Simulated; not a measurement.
Complexes of Fe with 5 d electrons: gap (eV) at several levels, gas phase, relaxed structures. HOMO and LUMO are taken over both spins. Names give formal oxidation states. The structures are stationary points that may keep the symmetry of their start. Remarks come from the PBE and PBE0 runs and from stability tests at other levels; not every state was tested.

| species | state | geometry | PBE-D4/def2-SVP | PBE-D4/def2-TZVP | r2SCAN-D4/def2-TZVP | PBE0-D4/def2-SVP | remarks |
| --- | --- | --- | --- | --- | --- | --- | --- |
| FeCl naphthalocyanine (C48H24ClFeN8) | sextet | PBE-D4/def2-SVP | 0.19 | 0.18 | 0.32 | 1.63 | quartet lower at PBE, spin states tie at PBE0 |
| FeF3 | sextet | PBE0-D4/def2-TZVP | 0.88 | 0.96 | 2.10 | 5.06 | – |
| mer-FeBr3(NH3)3 (FeBr3N3H9) | doublet | r2SCAN-D4/def2-SVP | 0.54 | 0.51 | 1.48 | 3.76 | sextet lower at PBE0, spin-contaminated (⟨S²⟩ up to 0.88) |

Q: Estimate the column for PBE0-D4/def2-TZVP.

A: FeCl naphthalocyanine (C48H24ClFeN8) 1.60; FeF3 5.20; mer-FeBr3(NH3)3 (FeBr3N3H9) 3.80.

Over the 3 species that have every level, the mean is 0.53 at PBE-D4/def2-SVP, 0.55 at PBE-D4/def2-TZVP, 1.30 at r2SCAN-D4/def2-TZVP, 3.48 at PBE0-D4/def2-SVP, 3.53 at PBE0-D4/def2-TZVP. Orbital gaps grow with the share of exact exchange and aren't one observable across functionals.

Time and hardware: 35 timed runs behind this (inputs of 4 to 82 atoms) took 1.9 s to 2.9 min of wall time each (median 21 s), on 2 to 11 threads of various AMD EPYC, Arm Neoverse and Intel Xeon processors, plus one NVIDIA H100 GPU for 11 of the runs. The hosts were shared, and the program was a development build.
